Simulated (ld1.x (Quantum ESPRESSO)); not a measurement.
**neptunium (Np) TM: all-electron and pseudo phase curves**

```
Element                 : neptunium (Np)
Generator               : ld1.x (Quantum ESPRESSO) 7.5
Type                    : norm-conserving Troullier–Martins (Kleinman–Bylander form)
Functional              : PBEsol
Relativity              : scalar-relativistic
Frozen core             : [Xe] 4f14
Valence charge          : 25
Reference configuration : 5d10 5f4 6s2 6p6 6d1 7s2 7p0
Partial waves           : 6s (bound): rc 1.50 bohr; 6p (bound): rc 1.80 bohr; 5d (bound): rc 1.50 bohr; 5f (bound): rc 1.45 bohr
Local potential         : the f channel
Core correction         : none
```

Occupied shells without a wave of their own: 6d, 7s. They enter only through the test configuration that unscreens the potential.

The phase is arctan(r·u′/u) with u = r·R(r), unwrapped; energies in Ry, scanned from -10 to 5 Ry. A pole is an energy at which the radial function vanishes at the test radius. The pseudo phase is shifted by a multiple of π to meet the all-electron one at the reference energy, and phase errors are pseudo minus all-electron; the curves can meet again beyond the range given. Levels narrower than the energy grid can be missing from the lists of poles.

| channel | radius (bohr) | reference energy (Ry) | poles, all-electron | poles, pseudo | unbroken range about the reference energy with phases within 0.05 rad | phase error 1 Ry above the reference energy (rad) |
| --- | --- | --- | --- | --- | --- | --- |
| s | 1.96 | -3.68 | -2.14 | -2.60 | not even at the reference energy | -0.060 |
| p | 1.96 | -1.76 | 1.23 | 0.72 | not even at the reference energy | -0.086 |
| d | 1.96 | -7.69 | -7.60 | -8.04 | not even at the reference energy | -0.017 |
| f | 1.96 | -0.32 | 0.55 | 0.12 | not even at the reference energy | -0.074 |

An occupied level of the Bessel-basis test differs from the generator's by 0.43 Ry, so cutoffs and ghosts were not judged. The potential misses its own reference levels by up to 6.0 eV, so it is not fit for use.

Phases in the d channel:

| E (Ry) | all-electron | pseudo |
| --- | --- | --- |
| -10.00 | 1.387 | 1.380 |
| -9.52 | 1.379 | 1.368 |
| -9.04 | 1.367 | 1.348 |
| -8.56 | 1.346 | 1.289 |
| -8.08 | 1.276 | -1.510 |
| -7.60 | -1.575 | -1.720 |
| -7.12 | -1.725 | -1.752 |
| -6.64 | -1.754 | -1.771 |
| -6.16 | -1.772 | -1.786 |
| -5.68 | -1.788 | -1.801 |
| -5.20 | -1.803 | -1.817 |
| -4.72 | -1.819 | -1.835 |
| -4.24 | -1.837 | -1.856 |
| -3.76 | -1.858 | -1.881 |
| -3.28 | -1.884 | -1.912 |
| -2.80 | -1.915 | -1.951 |
| -2.32 | -1.956 | -2.003 |
| -1.84 | -2.011 | -2.076 |
| -1.36 | -2.087 | -2.186 |
| -0.88 | -2.203 | -2.362 |
| -0.40 | -2.392 | -2.666 |
| 0.08 | -2.720 | -3.160 |
| 0.56 | -3.236 | -3.702 |
| 1.04 | -3.764 | -4.071 |
| 1.52 | -4.107 | -4.284 |
| 2.00 | -4.306 | -4.413 |
| 2.48 | -4.427 | -4.498 |
| 2.96 | -4.507 | -4.558 |
| 3.44 | -4.564 | -4.603 |
| 3.92 | -4.608 | -4.639 |
| 4.40 | -4.642 | -4.668 |
| 4.88 | -4.670 | -4.693 |

The calculation behind this took 20 s of wall time on one thread (processor not recorded).
